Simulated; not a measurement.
The numbers below are computed, except where a source is named.
Rn20+, configuration [Kr] 4d10 4f14 5s2 5p4. Code: a radial shooting solver on a logarithmic mesh with Libxc functionals. Model: scalar-relativistic Kohn-Sham, SCAN, spin-polarised, spherical densities, finite nucleus; open shells are filled with parallel spins first (spin-orbit coupling, left out, can overturn this in heavy ions); meta-GGA in the generalised Kohn-Sham scheme; Fermi nuclear charge, rms radius 5.6915 fm.

Radial electron density D(r) = 4 pi r^2 rho(r):

r (bohr),D(r) (e/bohr),spin D(r)
0.001475,26.39,0.0000420
0.001921,36.84,0.000184
0.002501,50.23,0.000552
0.003256,66.41,0.00145
0.00424,84.39,0.00353
0.005521,102.0,0.00822
0.00719,115.7,0.0183
0.009362,121.7,0.0386
0.01219,118.7,0.0767
0.01587,110.6,0.140
0.02083,108.3,0.230
0.02713,122.6,0.312
0.03533,149.6,0.318
0.046,165.3,0.189
0.0599,151.0,0.0151
0.07799,129.7,0.0962
0.1016,139.8,0.499
0.1322,156.5,0.563
0.1722,126.3,0.0309
0.2242,91.80,0.331
0.292,102.5,1.28
0.3802,98.21,0.434
0.499,55.49,0.351
0.6498,26.58,3.08
0.8461,12.79,3.53
1.102,3.520,1.28
1.435,0.3494,0.143
1.868,0.009229,0.00399

D(r) has 4 maxima, at r = 0.00974, 0.0464, 0.130, 0.327 bohr, and minima at 0.0192, 0.0825, 0.235 bohr, inside which lie 1.87, 10.89, 30.30 electrons.

The run behind this took 0.24 s of wall time on one thread (processor not recorded).
